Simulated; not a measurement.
The fermium ion Fm3+, 97 electrons, occupied as [Rn] 5f9 7s2 (not the ground configuration).

All-electron calculation, Dirac Kohn-Sham, BLYP, spin-unpolarised, spherical densities, finite nucleus; open shells are shared between the two j in proportion to 2j + 1; Fermi nuclear charge, rms radius 5.89 fm (estimated from 0.836 A^(1/3) + 0.57 fm). Program: a radial shooting solver on a logarithmic mesh with Libxc functionals.

Energy parts (Ry):
part                        energy
total                  -69759.6854
kinetic                 89789.2239
electron-nucleus      -183810.5409
Hartree                 25382.3554
exchange-correlation    -1120.7238

Orbitals (lengths in bohr, moments of r in powers of bohr; r(max) is where P^2 peaks):
\begin{tabular}{lrrrrr}
orbital & occ. & eigenvalue (Ry) & r(max) & <r^4> & small-component weight \\ \hline
1s1/2 & 2 & -10451.08 & 0.006922 & 1.242e-07 & 1.55e-01 \\
2s1/2 & 2 & -2019.429 & 0.04254 & 0.00001608 & 3.72e-02 \\
2p1/2 & 2 & -1956.290 & 0.02951 & 8.902e-06 & 3.75e-02 \\
2p3/2 & 4 & -1526.528 & 0.03955 & 0.00001968 & 3.05e-02 \\
3s1/2 & 2 & -525.4974 & 0.1207 & 0.0005711 & 1.29e-02 \\
3p1/2 & 2 & -495.8961 & 0.1110 & 0.0004748 & 1.29e-02 \\
3p3/2 & 4 & -394.7340 & 0.1307 & 0.0008435 & 1.08e-02 \\
3d3/2 & 4 & -348.0244 & 0.09983 & 0.0005220 & 1.07e-02 \\
3d5/2 & 6 & -328.5860 & 0.1049 & 0.0006112 & 1.03e-02 \\
4s1/2 & 2 & -142.5987 & 0.2676 & 0.01113 & 4.85e-03 \\
4p1/2 & 2 & -128.7665 & 0.2626 & 0.01105 & 4.75e-03 \\
4p3/2 & 4 & -101.2992 & 0.2998 & 0.01838 & 3.95e-03 \\
4d3/2 & 4 & -79.42390 & 0.2864 & 0.01836 & 3.74e-03 \\
4d5/2 & 6 & -74.54727 & 0.2967 & 0.02098 & 3.55e-03 \\
4f5/2 & 6 & -45.72362 & 0.2475 & 0.01951 & 3.21e-03 \\
4f7/2 & 8 & -44.36867 & 0.2519 & 0.02078 & 3.14e-03 \\
5s1/2 & 2 & -35.37927 & 0.5441 & 0.1802 & 1.69e-03 \\
5p1/2 & 2 & -29.64208 & 0.5547 & 0.2071 & 1.59e-03 \\
5p3/2 & 4 & -22.48838 & 0.6285 & 0.3469 & 1.29e-03 \\
5d3/2 & 4 & -14.05516 & 0.6643 & 0.5236 & 1.07e-03 \\
5d5/2 & 6 & -12.98601 & 0.6871 & 0.6065 & 1.01e-03 \\
5f5/2 & 3.85714 & -3.64178 & 0.8015 & 2.490 & 5.94e-04 \\
5f7/2 & 5.14286 & -3.47254 & 0.8168 & 2.763 & 5.70e-04 \\
6s1/2 & 2 & -7.40491 & 1.124 & 3.818 & 4.41e-04 \\
6p1/2 & 2 & -5.59356 & 1.206 & 5.632 & 3.68e-04 \\
6p3/2 & 4 & -4.30609 & 1.396 & 10.46 & 2.71e-04 \\
7s1/2 & 2 & -2.09474 & 2.545 & 99.15 & 9.22e-05 \\
\end{tabular}

The highest occupied level is 7s1/2 at -28.500 eV. Summed over all electrons, <r^2> = 59.06 bohr^2, which gives a Langevin (diamagnetic) susceptibility term of -46.8 x 10^-6 cm^3/mol.

The run behind this needed 0.19 s of wall time on one thread (processor not recorded).
